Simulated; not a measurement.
The protactinium ion Pa72+, configuration [Ar] 4s1 (not the ground configuration).

Method: Dirac Kohn-Sham, PBE, spin-unpolarised, spherical densities, point nucleus; computed with a radial shooting solver on a logarithmic mesh with Libxc functionals.

Energy parts (hartree):
part                       energy
total                 -21052.8830
kinetic                26875.6571
electron-nucleus      -49734.5559
Hartree                 2048.1049
exchange-correlation    -242.0891

Orbitals (lengths in bohr, moments of r in powers of bohr):
orbital  occ.  eigenvalue (hartree)      <r>
1s1/2       2             -4371.513  0.01386
2s1/2       2             -991.4859  0.05701
2p1/2       2             -965.5999  0.04624
2p3/2       4             -830.3258  0.05608
3s1/2       2             -387.2175   0.1412
3p1/2       2             -377.4063   0.1318
3p3/2       4             -341.6051   0.1469
3d3/2       0             -329.0944   0.1251
3d5/2       0             -321.2927   0.1296
4s1/2       1             -201.9483   0.2687
4p1/2       0             -197.6676   0.2611
4p3/2       0             -183.8870   0.2818
5s1/2       0             -123.6485   0.4373

The highest occupied level is 4s1/2 at -5495.3 eV. The configuration is held as typed, so some empty levels lie below it. Summed over all electrons, <r^2> = 0.2974 bohr^2, which gives a Langevin (diamagnetic) susceptibility term of -0.236 x 10^-6 cm^3/mol.

Timing: the calculation behind this took 0.11 s of wall time on one thread (processor not recorded).
